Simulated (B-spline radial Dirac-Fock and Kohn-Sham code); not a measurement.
## The Es atom: differential elastic cross section for electrons at 15.3 keV

These are calculated numbers from a radial finite-basis atomic code; the model is relativistic (Dirac) partial waves in the static field of the Dirac-Fock atom with Furness-McCarthy exchange, without polarisation or absorption potentials.

```
θ (°)  dσ/dΩ (Å²/sr)  Sherman function
    5           5.79             0.000
   10          0.748             0.000
   15          0.230             0.005
   20         0.0959             0.011
   25         0.0493             0.011
   30         0.0294            -0.002
   35         0.0192            -0.025
   40         0.0134            -0.050
   45        0.00987            -0.066
   50        0.00751            -0.061
   55        0.00586            -0.033
   60        0.00465             0.018
   65        0.00371             0.085
   70        0.00298             0.160
   75        0.00240             0.232
   80        0.00194             0.287
   85        0.00158             0.309
   90        0.00131             0.284
   95        0.00112             0.197
  100        0.00101             0.055
  105       0.000966            -0.115
  110       0.000984            -0.272
  115        0.00106            -0.384
  120        0.00117            -0.441
  125        0.00133            -0.452
  130        0.00151            -0.433
  135        0.00170            -0.397
  140        0.00191            -0.352
  145        0.00211            -0.304
  150        0.00230            -0.256
  155        0.00248            -0.209
  160        0.00263            -0.164
  165        0.00275            -0.121
  170        0.00284            -0.080
  175        0.00290            -0.040
```

The total elastic cross section is 0.888 Å², the first transport cross section 0.0332 Å² and the second, weighted with (3/2) sin²θ, 0.0531 Å². The mean deflection is ⟨1 − cos θ⟩ = 0.0373, and 1.1 % of the collisions scatter beyond 90°.

On this grid of angles the cross section has a minimum near 105°.

Phase shifts modulo π (rad) for κ = −1 to −5: 1.341, -0.564, 1.320, 0.406, -0.258.
